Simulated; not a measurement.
Input:

Input:
```yaml
crystal:
  periodic: [false, false, false]
  atoms:
    - {symbol: La, position_ang: [-0.04099896, 0.07777298, 0.19243406]}
    - {symbol: F, position_ang: [-1.71585733, -1.26542807, -0.34519080]}
    - {symbol: F, position_ang: [0.10086369, 1.79595987, -1.19540200]}
    - {symbol: F, position_ang: [1.87465371, -1.02309400, 0.32184375]}
basis:
  gaussian:
    orbitals: def2-TZVPD
hamiltonian:
  xc: {name: BLYP}
total_charge: -1
magnetization: {spin_polarized: true, initial_magnetization: 1}
output: {forces: true}
```

Question: Which total energy does the run end on?

Answer: -331.50016 Eh (BLYP/def2-TZVPD). The basis has 163 functions.

The spin state was set by rule; other spins were not relaxed.
